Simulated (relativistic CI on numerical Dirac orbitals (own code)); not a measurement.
## Line list: Forbidden lines, Mc¹¹²⁺

Computed by Dirac-Coulomb-Breit CI, orbitals from a KLI potential per configuration, model QED, unscaled Slater integrals (own radial code, finite nucleus).

Configuration list (outside the closed core 1s2): 2s, 2p, 3s, 3p, 3d, 4s, 4p, 4d, 4f, 5s, 5p, 5d, 5f, 5g, 6s, 6p, 6d. Levels of other configurations are missing.

```csv
λ vac (Å),Lower,Upper,Type,A (s⁻¹),log gf
0.2387,2p 2P°_1/2 [2],5f 2F°_5/2 [20],E2,5.91e+13,-2.52
0.2586,2p 2P°_1/2 [2],4f 2F°_5/2 [13],E2,8.14e+13,-2.31
0.3129,2s 2S_1/2 [1],3d 2D_5/2 [8],E2,2.91e+14,-1.59
0.3195,2s 2S_1/2 [1],3d 2D_3/2 [7],E2,2.87e+14,-1.76
0.3229,2p 2P°_3/2 [3],5f 2F°_7/2 [23],E2,7.39e+13,-2.03
0.3597,2p 2P°_3/2 [3],4f 2F°_7/2 [15],E2,1.09e+14,-1.77
0.9209,3d 2D_3/2 [7],5g 2G_7/2 [22],E2,2.13e+13,-1.66
0.9775,3d 2D_5/2 [8],5g 2G_9/2 [24],E2,2.26e+13,-1.49
```

Terms are leading LS components. Brackets give the number of a level in order of energy, since labels repeat. The list gives strong lines, with weight on those to low levels. Levels whose partners in the same complex of configurations lie outside the list can be far off, and so can their lines. Rates are taken at the computed energies, electric ones in the length gauge.

At this charge energies of transitions that change n are usually good to better than 1 %, and those within a shell (Δn = 0) to a few per cent.

Time and hardware: the calculation behind this took 2.4 s of wall time on one thread (processor not recorded).
